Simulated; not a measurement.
A geometry optimisation was started from the structure below. TiF2Cl2, start shape: trigonal monopyramidal, Cl at the apex.

```xyz
5

Ti    -0.0951     0.0000    -0.5535
Cl    -0.0951     0.0000     2.2140
Cl     2.6725     0.0000    -0.5535
F     -1.2412     1.9851    -0.5535
F     -1.2412    -1.9851    -0.5535
```
Charge 0, spin multiplicity 1.

### Question
Describe the outcome of relaxing it with B3LYP (VWN5)/def2-TZVP, restricted as run.

### Answer
After 8 energy evaluations the energy has fallen by 179.5 kcal/mol and the intended bonds are there, in a shape that is tetrahedral. The end point (C2v): minimum.

Final geometry:
```xyz
5

Ti    -0.0757     0.0000    -0.0580
Cl    -0.1722     0.0000     2.1261
Cl     2.0086     0.0000    -0.7177
F     -0.8804     1.4227    -0.6752
F     -0.8804    -1.4227    -0.6752
```

Bonds are judged by distance (1.2 times the sum of covalent radii, 1.32 for bridging hydrogen, 1.5 where pieces are held stiffly; atoms across a flat four-ring of two O, N, S or halogen bridges, and doubly bridged s-block atoms, are not joined).
